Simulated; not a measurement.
`[F][Sn]([F])([F])[SiH3]` + silanol → disiloxane + `[F][SnH]([F])[F]` at 400 K and 1 bar (cleavage of the Si–Sn bond).

Calculated with an electronic-structure code (gas phase, PBE0-D4/def2-TZVP geometries, no zero-point term in ΔE). CCSD(T)/CBS adds triple-zeta CCSD(T) − MP2 to the extrapolated MP2 energy (def2 sets, frozen cores). def2 core potentials past Kr. For Sn outer-core shells are correlated without core-valence functions, which leaves a few kJ/mol of doubt a bond.

| species | CCSD(T)/CBS energy (Eh) | H − E (kJ/mol) | S (J/(mol·K)) |
| --- | --- | --- | --- |
| `[F][Sn]([F])([F])[SiH3]` | -804.39187 | 117.9 | 419.7 |
| `O[SiH3]` | -366.69042 | 120.0 | 276.4 |
| `[SiH3]O[SiH3]` | -657.01000 | 172.0 | 360.5 |
| `[F][SnH]([F])[F]` | -514.09299 | 58.6 | 336.5 |

H − E and S are ideal-gas, rigid-rotor, harmonic terms from PBE0-D4/def2-TZVP. 1 Eh = 2625.50 kJ/mol, R = 8.31446 J/(mol·K).

By hand: ΔE, ΔH, ΔS and ΔG.

ΔE = (-657.01000) + (-514.09299) − (-804.39187) − (-366.69042) = -0.02070 Eh = -54.3 kJ/mol. Δ(H − E) = 172.0 + 58.6 − 117.9 − 120.0 = -7.3, so ΔH = -61.6 kJ/mol. ΔS = 360.5 + 336.5 − 419.7 − 276.4 = 0.9 J/(mol·K). ΔG = -61.6 − 400 × (0.9)/1000 = -62.0 kJ/mol.

By hand: the equilibrium constant, and the temperature at which ΔG would vanish if ΔH and ΔS stayed fixed.

log₁₀ K = −ΔG/(RT ln 10) = 8.1. ΔH and −TΔS have one sign here, so there is no such temperature. One of them is within its doubt of zero, so this could turn.

The number of gas molecules stays the same, so ΔS is small and ΔH decides. A doubt of 5 kJ/mol in ΔE shifts log₁₀ K by 0.7 here. Modes under 60 cm⁻¹, often nearly free rotors, make the harmonic entropy too high. These are equilibria of isolated gas molecules and say nothing of rates. Largest T1 diagnostic: 0.015 (customary marks: 0.02 for closed shells, 0.045 for open ones).

Wall-clock times of runs on species here (5 to 9 atoms): PBE0-D4/def2-TZVP relaxation (4 runs), 6 to 12 s each; PBE0-D4/def2-TZVP vibrational analysis (4 runs), 22 to 85 s each. They ran on 2 to 4 threads of Arm Neoverse V2 or Intel Xeon Platinum 8375C (where recorded). Some hosts were shared with other jobs. The program was a development build.
